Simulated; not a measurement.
Task: The polonium ion Po+ is in [Hg] 6p(1/2: 2, 3/2: 1). Method: Dirac Kohn-Sham, PBE, spin-unpolarised, spherical densities, finite nucleus; Fermi nuclear charge, rms radius of each element as measured or else 0.836 A^(1/3) + 0.57 fm; computed with a radial shooting solver on a logarithmic mesh with Libxc functionals. Sub-shells are occupied by j as written (lower j first in brackets). One electron is removed from 6s1/2, 6p3/2, 6p1/2, 5d5/2 in turn, with full relaxation. Which removal costs least, and what does each cost?

Result: 6p3/2 15.732 eV; 6p1/2 18.907 eV; 6s1/2 29.282 eV; 5d5/2 46.624 eV. The 6p3/2 electron leaves first.

Cost: 5 timed runs behind this needed 0.24 to 0.27 s of wall time each (median 0.26 s), on one thread (processor not recorded).
